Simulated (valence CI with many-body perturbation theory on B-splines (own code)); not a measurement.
**Sensitivity of CI+MBPT for Ir VII**

Computed by configuration interaction combined with many-body perturbation theory (CI+MBPT): three valence electrons over a frozen Dirac-Fock core [Xe] 4f14, a basis of 6 s, 6 p, 5 d, 5 f, 1 g functions for each j, with the one-electron correlation potential Σ1 (screened to all orders), the two-electron term Σ2, the three-electron term Σ3, Breit, model QED; selected single and double excitations, second order for the rest, scaled by the run's own slope (own B-spline code, finite nucleus).

No measured spectrum was set against this ion. As an estimate, terms of the open shell hold to 2 to 4 % of their energy, and close levels can change places; different configurations can be misplaced against each other by 1,000 to 8,000 cm⁻¹. Only levels of the ground parity were solved; by the run's estimate the other parity begins above the list, which can be wrong where configurations are misplaced.

The reference run has the lowest level 5d3 4F_3/2 and an ionisation energy of 89.4328 eV. Its largest variational space holds 4049 state functions.

Names give the largest LS component (configuration and term), which can be under half, so a name can repeat, a term be missing and a line seem to break the LS rules; names also repeat where a configuration has a term twice. Letters in brackets count levels of one name in rising energy.

Changed runs:
A. size limit of the variational space 10000 → 3000
B. lowest core n in screening and Σ2 4 → 3
C. screening of Σ1 on → off; natural orbitals for correlation on → off
D. size limit of the variational space 10000 → 300; second order for the rest on → off (bad on purpose)

Excitation energies of the reference run in cm⁻¹, and shifts in cm⁻¹:

```
                 Level  Reference  A        B        C        D
            5d3 4F_5/2       7973  0     +2.8      +46     +235
            5d3 4F_7/2      14029  0     +3.6     +259     +223
            5d3 4P_3/2      17183  0     -0.1     +775     +713
            5d3 4F_9/2      17635  0     +2.7     +558     +273
            5d3 4P_1/2      19948  0        0     +755     -223
            5d3 2G_7/2      27412  0     +4.0    +1030     +427
            5d3 2H_9/2      28556  0     +3.8     +965     +421
            5d3 4P_5/2      29580  0     +1.9     +880     +530
        5d3 2D_3/2 [a]      33559  0     +4.2    +1197     +369
            5d3 2P_1/2      35051  0     +4.1    +1412     -160
           5d3 2H_11/2      37801  0     +2.9    +1480     -224
        5d3 2D_5/2 [a]      41286  0     +4.2    +1546     +853
Ionisation energy (eV)    89.4328  0  -0.0036  +0.1763  -0.0600
```

No effect on these energies: A.

Timing: 5 timed runs behind this needed 46 to 74 s of wall time each (median 47 s), on one thread of Arm Neoverse V2. The hosts were shared with other jobs.
